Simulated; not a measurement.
Compare A (`BOC(C)C`) with its isomer B (`CBOCC`).

Calculated with an electronic-structure code (gas phase, PBE0-D4/def2-TZVP geometries, no zero-point term in ΔE). CCSD(T)/CBS is the MP2 limit (def2-TZVPP, def2-QZVPP) plus CCSD(T) − MP2 in def2-TZVPP, frozen cores. DFT in def2-TZVPP. B3LYP here is the variant with VWN-RPA as its local correlation; programs differ in this. One conformer a species, not always the lowest.

(1) Which isomer does CCSD(T)/CBS put lower? Give the gap. (An estimate is asked.)

(2) Give E(B) − E(A) in kcal/mol with HF/def2-TZVPP, r2SCAN-D4, B3LYP-D4, B2PLYP, BLYP-D4, MP2/def2-TZVPP, B3LYP. (An estimate is asked.)

(3) Does the order hold for the free energy at 298.15 K (harmonic terms from PBE0-D4)? (Best estimate.)

Largest T1 diagnostic: 0.012.

Results:

(1) The calculation gave: B, by 8.3 kcal/mol.

(2) The calculation gave: HF/def2-TZVPP -8.9, r2SCAN-D4 -9.6, B3LYP-D4 -9.1, B2PLYP -9.1, BLYP-D4 -8.9, MP2/def2-TZVPP -8.0, B3LYP -10.0. None reverses the order clearly.

(3) The calculation gave: Yes: G(B) − G(A) = -8.6 kcal/mol, for one conformer each. Modes under 60 cm⁻¹, often nearly free rotors, make the harmonic entropy too high.

At CCSD(T), def2-SVP lies +1.1 kcal/mol from the extrapolated value and def2-TZVPP +0.1 kcal/mol. The D4 term adds +0.9 kcal/mol with B3LYP and +0.5 kcal/mol with PBE0; it sums over pairs of atoms, weighted by their polarisabilities, and B3LYP, whose exchange is more repulsive, gets the larger term.

Wall-clock times of runs on species here (14 atoms): BLYP-D4/def2-TZVPP single point (2 runs), 1.9 to 3.7 s each; r2SCAN-D4/def2-TZVPP single point (2 runs), 4.2 to 8 s each; PBE0-D4/def2-TZVP relaxation (2 runs), 18 to 38 s each; CCSD(T)/def2-TZVPP single point (2 runs), 3.6 to 6.3 min each. They ran on 4 threads (processor not recorded). The program was a development build.
